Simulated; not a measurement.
All-electron atom: Po in [Hg] 6p4.

Method: scalar-relativistic Kohn-Sham, SCAN, spin-polarised, spherical densities, finite nucleus; open shells are filled with parallel spins first (spin-orbit coupling, left out, can overturn this in heavy ions); meta-GGA in the generalised Kohn-Sham scheme; Fermi nuclear charge, rms radius 5.5628 fm; computed with a radial shooting solver on a logarithmic mesh with Libxc functionals.

Energy parts (hartree):
total: -22188.8806
kinetic: 25240.4050
electron-nucleus: -55514.9109
Hartree: 8489.9880
exchange-correlation: -404.3627

Orbitals (lengths in bohr, moments of r in powers of bohr):
orbital  occ.  eigenvalue (hartree)       <r^4>
1s up       1             -3429.416   3.138e-07
1s down     1             -3429.415   3.138e-07
2s up       1             -620.1175  0.00004476
2s down     1             -620.1170  0.00004476
2p up       3             -528.9688  0.00003779
2p down     3             -528.9678  0.00003779
3s up       1             -151.0161    0.001595
3s down     1             -151.0154    0.001595
3p up       3             -124.9316    0.001804
3p down     3             -124.9307    0.001804
3d up       5             -99.04003    0.001391
3d down     5             -99.03902    0.001391
4s up       1             -35.38009     0.03420
4s down     1             -35.37906     0.03420
4p up       3             -26.79799     0.04613
4p down     3             -26.79705     0.04613
4d up       5             -17.06481     0.06126
4d down     5             -17.06349     0.06125
4f up       7              -6.42331     0.09171
4f down     7              -6.42126     0.09169
5s up       1              -6.42074      0.7732
5s down     1              -6.42002      0.7749
5p down     3              -3.98402       1.341
5p up       3              -3.98313       1.344
5d up       5              -1.24410       4.315
5d down     5              -1.23847       4.151
6s up       1              -0.66043       37.39
6s down     1              -0.61280       34.83
6p up       3              -0.23818       127.0
6p down     1              -0.18394       148.2

The highest occupied level is 6p down at -5.005 eV. The density falls to 0.001 e/bohr^3 at r = 4.70 bohr. The spin density at the nucleus is -15.10 e/bohr^3 (1s -0.40, 2s 0.15, 3s 0.80, 4s 1.26, 5s 4.92, 6s -21.83). Spin moment in Bohr magnetons: 2. For comparison, the ionisation energy in NIST's Atomic Spectra Database is 8.418 eV (measured). In exact Kohn-Sham theory the highest level is minus the ionisation energy, but local and semilocal functionals leave it too shallow, through self-interaction and a potential that decays too fast; potentials with the right tail come closer. The electron density at the nucleus is 3.486e+06 e/bohr^3 (large components only). Summed over all electrons, <r^2> = 75.43 bohr^2, which gives a Langevin (diamagnetic) susceptibility term of -59.7 x 10^-6 cm^3/mol.

The calculation behind this took 0.36 s (wall time) on one thread (processor not recorded).
